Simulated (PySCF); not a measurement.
Structure problem from calculated spectra and properties.

Elements present: C, H and Si. Monoisotopic mass: 86.0008 u.

- Triplet: lowest triplet excitation (Tamm–Dancoff): 4.70 eV [TDA B3LYP/def2-SVPD]
- 13C NMR: chemical shifts (computed TMS as zero) by class: 114.4 (2 C) ppm [GIAO PBE0/pcSseg-1]
- Polarisability: 80.4 au [B3LYP/def2-SVPD]
- UV, first state: lowest singlet excitation: 5.64 eV (220 nm, f = 0.000) [TDDFT B3LYP/def2-SVPD]
- Dipole: 0.00 D [B3LYP/def2-SVPD]
- NMR, other nuclei: isotropic shieldings of nuclei other than C and H, by class: 449 (2 Si) ppm [GIAO PBE0/pcSseg-1]
- Rotational structure: rotational constants A, B, C: 43.175, 1.254, 1.254 GHz [GFN2-xTB]

Electronic properties: PySCF, gas phase, density fitting. Levels stand in brackets. Isolated species at its GFN2-xTB geometry, gas phase. Each NMR value is the plain mean over a class of atoms that symmetry, rotation or inversion makes alike.

Question: Which formula fits the mass and the elements?

Answer: C2H6Si2 (calculated 86.0008). No other formula that holds each of these elements comes within 0.0003 u with a fitting electron parity and a possible valence count.

Question: Propose a structure and show how it fits.

Answer: Numbering: `[SiH3:1][C:2]#[C:3][SiH3:4]`. Its formula, C2H6Si2, gives 2 degrees of unsaturation: 0 rings and 2 π bonds in the structure found. 2 carbons fall into 1 class: alkyne carbon [C2/C3] (114.4 ppm, 2 C). The other shieldings belong to: 449 ppm, SiH3 silicon [Si1/Si4]. The vanishing dipole is forced by symmetry. The optimised geometry has point group D3d and is a prolate symmetric top. Structure: `[SiH3]C#C[SiH3]`. The assignments are read from this structure; whether some other isomer fits the data as well wasn't checked.

Wall-clock times with 10 atoms in the input: PBE0/pcSseg-1 NMR shielding, 5.5 s; TDDFT B3LYP/def2-SVPD, 8.9 s. They ran on one thread (processor not recorded). The times give a sense of scale, and aren't a controlled comparison.
